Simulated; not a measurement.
Values are calculated unless marked as measured or tabulated.
Species: K. Configuration: [Ne] 3s1 3p6 4s1 5s1 (not the ground configuration).

Level of theory: non-relativistic Kohn-Sham, LDA (Slater exchange, Perdew-Wang correlation), spin-polarised, spherical densities, point nucleus; open shells are filled with parallel spins first (a radial shooting solver on a logarithmic mesh with Libxc functionals).

Energy parts (hartree):
| part | energy |
|---|---|
| total | -596.77370 |
| kinetic | 595.78285 |
| electron-nucleus | -1410.92703 |
| Hartree | 249.58536 |
| exchange-correlation | -31.21489 |

Orbitals (lengths in bohr, moments of r in powers of bohr; r(max) is where P^2 peaks):
orbital,occ.,eigenvalue (hartree),r(max)
1s up,1,-128.9128,0.05364
1s down,1,-128.8968,0.05365
2s up,1,-13.32079,0.3210
2s down,1,-13.30405,0.3211
2p up,3,-10.76664,0.2632
2p down,3,-10.75012,0.2633
3s up,1,-1.68559,1.067
3s down,0,-1.63369,1.069
3p up,3,-1.07661,1.126
3p down,3,-1.02815,1.131
4s up,1,-0.22734,3.269
4s down,0,-0.19057,3.294
4p up,0,-0.12606,3.990
4p down,0,-0.09471,4.156
5s up,1,-0.05105,9.034
5s down,0,-0.03681,9.660
6s up,0,-0.00463,18.29
6s down,0,-0.00166,20.99

The highest occupied level is 5s up at -1.389 eV. The configuration is held as typed, so some empty levels lie below it. Spin moment in Bohr magnetons: 3. The spin density at the nucleus is 24.72 e/bohr^3 (1s 0.22, 2s -0.03, 3s 21.78, 4s 2.37, 5s 0.38), a Fermi contact field of 1.3e+03 T. Summed over all electrons, <r^2> = 136.2 bohr^2, which gives a Langevin (diamagnetic) susceptibility term of -108 x 10^-6 cm^3/mol. The density falls to 0.001 e/bohr^3 at r = 4.37 bohr. Virial ratio -V/T = 2.00166.

Cost: the run behind this took 0.18 s of wall time on one thread (processor not recorded).
